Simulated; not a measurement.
The numbers below are computed, except where a source is named.
Rn15+, configuration [Xe] 4f14 5d3 (the NIST ground configuration). Level of theory: scalar-relativistic Kohn-Sham, Slater X-alpha with alpha = 0.667, spin-polarised, spherical densities, finite nucleus; open shells are filled with parallel spins first (spin-orbit coupling, left out, can overturn this in heavy ions); Fermi nuclear charge, rms radius 5.6915 fm (a radial shooting solver on a logarithmic mesh with Libxc functionals).

Unscreened Slater integrals over Kohn-Sham orbitals (hartree). They are taken over the spin-up orbitals.

| integral | value |
|---|---|
| F0(5d,5d) | 0.96394 |
| F2(5d,5d) | 0.51751 |
| F4(5d,5d) | 0.35612 |
| F0(5d,5p) | 1.0205 |
| F2(5d,5p) | 0.54098 |
| G1(5d,5p) | 0.67506 |
| G3(5d,5p) | 0.42915 |
| F0(5d,5s) | 1.0587 |
| G2(5d,5s) | 0.48354 |
| F0(5d,4f) | 1.2067 |
| F2(5d,4f) | 0.34476 |
| F4(5d,4f) | 0.17176 |
| G1(5d,4f) | 0.10444 |
| G3(5d,4f) | 0.10844 |
| G5(5d,4f) | 0.090162 |
| F0(5p,5p) | 1.0927 |
| F2(5p,5p) | 0.59349 |
| F0(5p,5s) | 1.1435 |
| G1(5p,5s) | 0.76875 |
| F0(5p,4f) | 1.3366 |
| F2(5p,4f) | 0.42972 |
| G2(5p,4f) | 0.14234 |
| G4(5p,4f) | 0.12852 |
| F0(5s,5s) | 1.2059 |
| F0(5s,4f) | 1.4481 |
| G3(5s,4f) | 0.17821 |
| F0(4f,4f) | 2.2593 |
| F2(4f,4f) | 1.1530 |
| F4(4f,4f) | 0.74146 |
| F6(4f,4f) | 0.53891 |

Derived for the open shells (J is the average intra-shell exchange parameter used in DFT+U). 5d: Racah B = F2/49 - 5 F4/441 = 0.006524 hartree, C = 35 F4/441 = 0.02826 hartree, C/B = 4.33, F4/F2 = 0.688, J = (F2 + F4)/14 = 0.06240 hartree.

Run time: the run behind this took 0.24 s of wall time on one thread (processor not recorded).
